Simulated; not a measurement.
Reactions of C3H6Si, SMILES `CC#C[SiH3]`.

Program: an electronic-structure code. Geometries: PBE0-D4/def2-TZVP. ΔE: electronic, gas phase. CCSD(T)/CBS is the MP2 limit (def2-TZVPP, def2-QZVPP) plus CCSD(T) − MP2 in def2-TZVPP, frozen cores. This one scheme is used for every species. DFT in def2-TZVPP. B3LYP here is the variant with VWN-RPA as its local correlation; programs differ in this. Elements past krypton have def2 core potentials. For Ge, In, Sb, Sc outer-core shells are correlated without core-valence functions, which leaves a few kJ/mol of doubt a bond. Scalar relativity is left out up to krypton. Each species was taken in one conformer, which may not be the lowest.

```csv
reaction,B3LYP-D4 (kcal/mol)
`CC#C[SiH3]` + `S[CH2][GeH3]` → `[SiH3][GeH2][CH2]S` + `C#CC`,4.7
`CC#C[SiH3]` + `[OH][Sc]([F])[F]` → `[F][Sc]([F])[O][SiH3]` + `C#CC`,-16.2
`CC#C[SiH3]` + `[NH2][InH][OH]` → `[OH][InH][NH][SiH3]` + `C#CC`,-4.2
`CC#C[SiH3]` + `[NH2][SbH][OH]` → `[OH][SbH][NH][SiH3]` + `C#CC`,-5.0
`CC#C[SiH3]` + CH₃OH → `COC#C[SiH3]` + CH₄,9.5
`CC#C[SiH3]` + `O[Si](F)(Cl)Cl` → `CO[Si](F)(Cl)Cl` + `C#C[SiH3]`,18.3
`CC#C[SiH3]` + H₂O → `CC#CO` + SiH₄,31.8
`CC#C[SiH3]` + `CCS` → `CCS[SiH3]` + `C#CC`,-3.1
`CC#C[SiH3]` + H₂ → `C#CC` + SiH₄,4.4
`CC#C[SiH3]` + `O[SiH2]O` → `O[SiH](O)C#C[SiH3]` + CH₄,-15.3
```

Q: Give the CCSD(T)/CBS values in the same order. (An estimate is asked.)

A: The calculation gave: 4.6, -17.2, -5.3, -5.6, 12.4, 18.6, 36.0, -3.8, 4.6, -16.0 kcal/mol.

Largest T1 diagnostic: 0.017, for `[OH][Sc]([F])[F]`.

Wall times of runs on species here (2 to 12 atoms): PBE0-D4/def2-TZVPP single point (24 runs), 0.05 to 7.5 s each on 2 to 4 threads, plus one NVIDIA H100 GPU for one of the runs; PBE0-D4/def2-TZVP vibrational analysis (23 runs), 0.15 s to 6.6 min each on 2 to 4 threads, plus one NVIDIA H100 GPU for one of the runs. They ran on various AMD EPYC, Arm Neoverse and Intel Xeon processors (where recorded). Some hosts and some GPUs were shared, so the times are rough. The program was a development build.
